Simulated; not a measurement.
The numbers below are computed, except where a source is named.
Species: Og I. Configuration: [Rn] 5f14 6d10 7s1.5 7p6 7d0.5 (fractional occupations, a model configuration). Level of theory: Dirac Kohn-Sham, B86b exchange with PBE correlation, spin-unpolarised, spherical densities, finite nucleus; open shells fill j = l - 1/2 first; Fermi nuclear charge, rms radius 6.14 fm (estimated from 0.836 A^(1/3) + 0.57 fm) (a radial shooting solver on a logarithmic mesh with Libxc functionals).

Spin-orbit splittings of the eigenvalues, e(l+1/2) - e(l-1/2), with zeta = 2 splitting/(2l+1) and mean radii in bohr:

shell,occ.,splitting (eV),zeta (eV),<r> j=l-1/2,<r> j=l+1/2
2p,6,14780,9851,0.02737,0.04195
3p,6,3607,2404,0.08866,0.1147
3d,10,569.7,227.9,0.09740,0.1042
4p,6,1046,697.4,0.2025,0.2492
4d,10,157.8,63.13,0.2400,0.2518
4f,14,47.23,13.49,0.2306,0.2361
5p,6,311.2,207.4,0.4112,0.4998
5d,10,42.11,16.84,0.5220,0.5467
5f,14,9.791,2.798,0.6060,0.6201
6p,6,74.43,49.62,0.8450,1.055
6d,10,6.997,2.799,1.258,1.338
7p,6,9.759,6.506,2.056,2.836
7d,0.5,0.04347,0.01739,10.66,11.92

Cost: the calculation behind this took 0.26 s on one thread (processor not recorded).
